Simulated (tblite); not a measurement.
C₇H₇NOS.
Atom-mapped SMILES: `[CH2:1]=[CH:2][c:3]1[cH:4][o:5][c:6]([NH2:7])[cH:8][c:9]1=[S:10]` (hydrogens: H11, H12 on C1; H13 on C2; H14 on C4; H15, H16 on N7; H17 on C8)

Computed with GFN2-xTB (tblite), gas phase: L-BFGS steps from a force-field or distance-geometry start until the largest atomic force falls under 0.01 eV/Å.

Step 5: E = -782.0221 eV
```
atom  x, y, z in Å  |  force x, y, z in eV/Å
C1     -3.0645    0.6733   -0.7344    0.122  -0.088   0.074
C2     -2.2651   -0.2876   -0.2850   -0.114   0.067  -0.055
C3     -0.8125   -0.1849   -0.0900    0.026   0.041   0.012
C4     -0.0346    0.4027   -1.0205   -0.001   0.044  -0.058
O5      1.3128    0.5341   -0.9558   -0.012   0.075  -0.123
C6      1.9452    0.0398    0.1273    0.080   0.091  -0.169
N7      3.2880    0.2199    0.0869    0.109   0.018  -0.013
C8      1.2694   -0.5773    1.1282   -0.099  -0.004  -0.008
C9     -0.1446   -0.7289    1.0858   -0.044  -0.072   0.066
S10    -0.9386   -1.4758    2.3277   -0.210  -0.032  -0.012
H11    -2.7210    1.6636   -0.9778    0.146   0.031   0.004
H12    -4.1273    0.5197   -0.8471    0.129  -0.079   0.020
H13    -2.7073   -1.2414   -0.0333    0.145  -0.061   0.194
H14    -0.4157    0.8122   -1.9407   -0.060   0.067  -0.076
H15     3.7161    0.6943   -0.6855   -0.087   0.034  -0.076
H16     3.8709   -0.0970    0.8359   -0.056  -0.045   0.081
H17     1.8219   -0.9547    1.9684   -0.075  -0.086   0.140
```

Step 6: E = -782.0293 eV
```
atom  x, y, z in Å  |  force x, y, z in eV/Å
C1     -3.0579    0.6704   -0.7315   -0.027   0.105  -0.018
C2     -2.2620   -0.2874   -0.2809   -0.009  -0.069  -0.034
C3     -0.8110   -0.1826   -0.0923    0.049  -0.018   0.110
C4     -0.0317    0.4038   -1.0208   -0.084   0.018  -0.013
O5      1.3122    0.5356   -0.9585    0.089   0.102  -0.151
C6      1.9452    0.0428    0.1226   -0.065  -0.037   0.026
N7      3.2859    0.2204    0.0853    0.143   0.029  -0.024
C8      1.2674   -0.5762    1.1252   -0.072   0.009  -0.029
C9     -0.1464   -0.7289    1.0831   -0.043  -0.080   0.105
S10    -0.9478   -1.4756    2.3237   -0.143   0.005  -0.071
H11    -2.7162    1.6622   -0.9769    0.147  -0.006   0.010
H12    -4.1197    0.5174   -0.8471    0.093  -0.079   0.028
H13    -2.6997   -1.2421   -0.0251    0.130  -0.056   0.187
H14    -0.4161    0.8113   -1.9353   -0.103   0.134  -0.221
H15     3.7126    0.6944   -0.6864   -0.040   0.061  -0.114
H16     3.8654   -0.0971    0.8353   -0.019  -0.055   0.111
H17     1.8129   -0.9566    1.9696   -0.045  -0.061   0.098
```

**Question.** Estimate the geometry and energy of step 7. (The exact step hangs on the optimiser's Hessian estimate; all steps are aligned on step 6, rigid shifts and turns removed.)

**Answer.** E = -782.0388 eV, largest force 0.340 eV/Å
```
atom  x, y, z in Å  |  force x, y, z in eV/Å
C1     -3.0503    0.6699   -0.7286    0.027   0.025   0.001
C2     -2.2569   -0.2896   -0.2757   -0.030   0.027  -0.093
C3     -0.8084   -0.1794   -0.0936    0.057  -0.087   0.184
C4     -0.0298    0.4056   -1.0216   -0.107   0.050  -0.065
O5      1.3131    0.5396   -0.9649    0.104   0.068  -0.081
C6      1.9436    0.0460    0.1169   -0.038  -0.106   0.152
N7      3.2862    0.2215    0.0826   -0.026  -0.012   0.014
C8      1.2644   -0.5747    1.1210   -0.050  -0.024   0.031
C9     -0.1496   -0.7302    1.0812   -0.022  -0.061   0.118
S10    -0.9634   -1.4757    2.3178   -0.049   0.044  -0.132
H11    -2.7068    1.6600   -0.9754    0.149  -0.001   0.001
H12    -4.1080    0.5128   -0.8464   -0.025  -0.061   0.024
H13    -2.6872   -1.2440   -0.0104    0.085  -0.060   0.167
H14    -0.4188    0.8128   -1.9326   -0.119   0.158  -0.276
H15     3.7073    0.6958   -0.6897    0.034   0.090  -0.147
H16     3.8577   -0.0984    0.8368    0.027  -0.046   0.105
H17     1.7998   -0.9601    1.9728   -0.018  -0.005  -0.003
```

The energy changes by -0.0095 eV. The first-order estimate −F·Δx gives -0.0133 eV and the mean of the old and new forces, exact on a quadratic surface, -0.0095 eV. The step makes an angle of 56° with the force vector and moves no atom by more than 0.019 Å.

The cost below is that of the whole relaxation. Time: 1.5 s. Hardware: an Intel Xeon at 2.70 GHz with one thread, no GPU, shared host with 64 logical CPUs at a one-minute load of 6.6.
